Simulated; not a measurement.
Input:

Input:
```yaml
crystal:
  periodic: [false, false, false]
  atoms:
    - {symbol: C, position_ang: [1.39029172, 0.60540425, -0.99050038]}
    - {symbol: Si, position_ang: [-0.07665276, -0.11884377, -0.03444433]}
    - {symbol: O, position_ang: [-0.77155695, -1.40943049, -0.56885293]}
    - {symbol: O, position_ang: [-1.12664399, 1.21745901, 0.07024429]}
    - {symbol: O, position_ang: [0.57383275, -0.30194342, 1.52840228]}
    - {symbol: H, position_ang: [1.09233027, 0.87291274, -2.00794995]}
    - {symbol: H, position_ang: [1.77634366, 1.50590952, -0.50237936]}
    - {symbol: H, position_ang: [2.20490130, -0.12118678, -1.05392083]}
    - {symbol: H, position_ang: [-2.01083176, 0.87865130, -0.09959596]}
    - {symbol: H, position_ang: [0.26359042, -1.15358031, 1.85071996]}
basis:
  gaussian:
    orbitals: def2-TZVPD
hamiltonian:
  xc: {name: LC-wPBE}
total_charge: -1
output: {forces: true}
```

Question: Which total energy does the run end on?

Answer: -556.37264 Eh (LC-wPBE/def2-TZVPD). The basis has 245 functions.
